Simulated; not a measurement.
Reactions of C2H6AlFSi (`F[CH]1[CH2][Al]1[SiH3]`).

Computed with an electronic-structure code on PBE0-D4/def2-TZVP structures; ΔE is electronic, products minus reactants. CCSD(T)/CBS is the MP2 limit (def2-TZVPP, def2-QZVPP) plus CCSD(T) − MP2 in def2-TZVPP, frozen cores. This one scheme is used for every species, atoms too. Open shells (•) are unrestricted, without spin–orbit coupling. Spin–orbit coupling would lower the free atoms: a little for Al, C, F, Si. Bonds to As, Ge are less sure, by a few kJ/mol each and by 10 to 20 or more in all where they break to atoms, as the def2 sets lack core-valence functions. Scalar relativity is left out up to krypton. One conformer a species, not always the lowest.

```csv
reaction,HF/CBS(def2) (kcal/mol),CCSD/CBS(def2) (kcal/mol),CCSD(T)/CBS(def2) (kcal/mol)
`F[CH]1[CH2][Al]1[SiH3]` + `C=C=C(N)F` → `C=C=C(F)N[SiH3]` + `F[CH]1[CH2][AlH]1`,-10.2,-8.3,-7.9
`F[CH]1[CH2][Al]1[SiH3]` → `C=[CH][Al]([F])[SiH3]`,-94.0,-87.1,-86.1
`F[CH]1[CH2][Al]1[SiH3]` → `[CH3][Al]1[CH2][SiH]1F`,-68.6,-70.3,-70.2
`F[CH]1[CH2][Al]1[SiH3]` → `C=C(F)[SiH2][AlH2]`,-25.4,-17.7,-17.1
`F[CH]1[CH2][Al]1[SiH3]` + `CO[AsH2]` → `CO[AsH][SiH3]` + `F[CH]1[CH2][AlH]1`,0.4,0.2,0.3
`F[CH]1[CH2][Al]1[SiH3]` + `[OH][GeH2][F]` → `[F][GeH2][O][SiH3]` + `F[CH]1[CH2][AlH]1`,-26.4,-20.5,-19.5
`F[CH]1[CH2][Al]1[SiH3]` + H₂ → `F[CH]1[CH2][AlH]1` + SiH₄,-7.8,-1.9,-0.6
`F[CH]1[CH2][Al]1[SiH3]` → `F[CH]1[CH2][AlH]1` + `[SiH2]`,54.7,59.2,60.6
`F[CH]1[CH2][Al]1[SiH3]` → Al• + 2 C• + F• + 6 H• + Si•,628.1,852.9,866.3
`F[CH]1[CH2][Al]1[SiH3]` + `CF` → `F[CH2][Al]1[CH2][CH]1F` + SiH₄,10.2,10.4,10.5
```

Largest T1 diagnostic: 0.018, for Al•.

Wall times of runs on species here (2 to 12 atoms): PBE0-D4/def2-TZVPP single point (16 runs), 0.05 to 8 s each; PBE0-D4/def2-TZVP vibrational analysis (10 runs), 0.15 s to 13 min each. They ran on 2 to 4 threads of various AMD EPYC, Arm Neoverse and Intel Xeon processors (where recorded). Some hosts were shared, and the program was a development build.
